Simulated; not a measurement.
Starting geometry of a relaxation: SnF3Cl, start shape: square planar, trans Cl/F, F/F.

```xyz
5

Sn    -0.0941     0.0000     0.0000
Cl     2.4247     0.0000     0.0000
F     -0.0941     2.0484     0.0000
F     -2.1425     0.0000     0.0000
F     -0.0941    -2.0484     0.0000
```
Charge 0, spin multiplicity 1.

Problem. Does this structure survive relaxation with PBE0-D3(BJ)/def2-TZVP with def2 ECPs, restricted as run, and what comes out?

Solution. After 5 energy evaluations the energy has fallen by 101.0 kJ/mol and the intended bonds are there, in a shape that is square planar, trans Cl/F, F/F. The end point (C2v): first-order saddle, 125i cm⁻¹. The lowest imaginary mode moves mainly F4, F3, F5. The symmetry of the start probably held the run here.
Pushed off the saddle, the structure relaxes by a further 129.3 kJ/mol and now the bonds are those of the previous point, in a shape that is tetrahedral (now against before: sorted bond angles differing by up to 70°). The end point (C3v): minimum.

Final distances Sn1–Cl2 2.262 Å, Sn1–F3 1.882 Å, Sn1–F4 1.882 Å, Sn1–F5 1.882 Å; angles at Sn1 107, 107, 107, 112, 112, 112°.

Bonds are judged by distance (1.2 times the sum of covalent radii, 1.32 for bridging hydrogen, 1.5 where pieces are held stiffly; atoms across a flat four-ring of two O, N, S or halogen bridges, and doubly bridged s-block atoms, are not joined).

The first relaxation and Hessian took about 120 core-seconds (a rough figure).
